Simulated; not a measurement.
Sr IV, configuration [Ar] 3d10 4s2 4p5. Calculated with a radial shooting solver on a logarithmic mesh with Libxc functionals: Dirac Kohn-Sham, B86b exchange with PBE correlation, spin-unpolarised, spherical densities, finite nucleus; open shells are shared between the two j in proportion to 2j + 1; Fermi nuclear charge, rms radius 4.224 fm.

Spin-orbit splittings of the eigenvalues, e(l+1/2) - e(l-1/2), with zeta = 2 splitting/(2l+1) and mean radii in bohr:

shell  occ.  splitting (eV)  zeta (eV)  <r> j=l-1/2  <r> j=l+1/2
2p        6           68.44      45.62       0.1475       0.1516
3p        6           10.50      7.000       0.4910       0.5014
3d       10           1.835     0.7339       0.4953       0.4990
4p        5           1.289     0.8593        1.473        1.501

Timing: the calculation behind this took 0.09 s on one thread (processor not recorded).
